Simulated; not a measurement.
PBE against PBE0 for Si(CH3)(OH)3, multiplicity 1. Each level is taken at its own relaxed geometries (where no basis is named, def2-TZVP; DFT functionals carry a dispersion term only where D3 is named).

The structure compared is the lowest at PBE0 among those that both levels reach and that pass the checks made (modes over 15 cm⁻¹, clear bonding, no singlet with degenerate open orbitals and, where defined, T1 under 0.022 for singlets or 0.03 for open shells and <S²> within 0.1 of the pure value). Its geometry at PBE0:

```xyz
11

Si     0.2150     0.2526     0.1731
O      0.2007     0.3301     1.8101
H     -0.3758     0.9928     2.1929
O      1.7628     0.1416    -0.3508
H      2.4007     0.7282     0.0590
O     -0.5148     1.6545    -0.2931
H     -0.5864     1.8309    -1.2315
C     -0.6429    -1.2448    -0.4872
H     -0.5674    -1.2964    -1.5763
H     -0.1910    -2.1516    -0.0794
H     -1.7010    -1.2379    -0.2170
```
Charge 0, spin multiplicity 1.

```
quantity                                 PBE   PBE0  PBE − PBE0
-------------------------------------  -----  -----  ----------
mean C–H bond (Å)                      1.099  1.092      +0.007
mean C–Si bond (Å)                     1.860  1.848      +0.012
mean O–H bond (Å)                      0.970  0.958      +0.011
mean O–Si bond (Å)                     1.660  1.642      +0.018
highest mode (cm⁻¹)                     3771   3934        -163
harmonic zero-point energy (kcal/mol)  48.56  50.20       -1.64
```

The ab initio and DFT runs are restricted. Only some starts were tried; other isomers or loose complexes may lie lower. Modes are matched by rank, not by symmetry. 

PBE0 is itself an approximate functional, so these are differences between two approximations. Differences are taken before rounding.
Bonds are judged by distance (1.2 times the sum of covalent radii, 1.32 for bridging hydrogen, 1.5 where pieces are held stiffly; atoms across a flat four-ring of two O, N, S or halogen bridges, and doubly bridged s-block atoms, are not joined).
